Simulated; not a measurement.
Er V, 64 electrons, occupied as [Xe] 4f10. Method: scalar-relativistic Kohn-Sham, PBE, spin-unpolarised, spherical densities, point nucleus; computed with a radial shooting solver on a logarithmic mesh with Libxc functionals.

X-ray form factor f0, the Fourier transform of the density (f0(0) = 64):

sin(theta)/lambda (1/angstrom)  f0 (electrons)
0.05                                    63.448
0.1                                     61.865
0.15                                    59.453
0.2                                     56.482
0.25                                    53.233
0.3                                     49.940
0.4                                     43.805
0.5                                     38.619
0.6                                     34.308
0.8                                     27.545
1                                       22.639
1.25                                    18.599
1.5                                     16.074
2                                       12.578

Time and hardware: the calculation behind this took 0.1 s (wall time) on one thread (processor not recorded).
